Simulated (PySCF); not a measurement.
These are PBE-D3(BJ)/def2-TZVP // PBE0-D3(BJ)/def2-TZVP (PySCF) values and carry that method's errors. Isolated molecules, 0 K electronic values unless said otherwise. 

Reference species (SMILES): `C1CC=1C#C` (neutral, multiplicity 1).

The HOMO–LUMO gap comes out as 3.87 eV and the HOMO is -5.94 eV. The LUMO is -2.07 eV.

Changed species: `C(=C=C)C#C`.

Task: Give the shifts of the HOMO–LUMO gap, HOMO and LUMO.

Result: the HOMO–LUMO gap rises by 0.43 eV, to 4.30 eV; the HOMO falls by 0.04 eV, to -5.98 eV; the LUMO rises by 0.39 eV, to -1.68 eV.
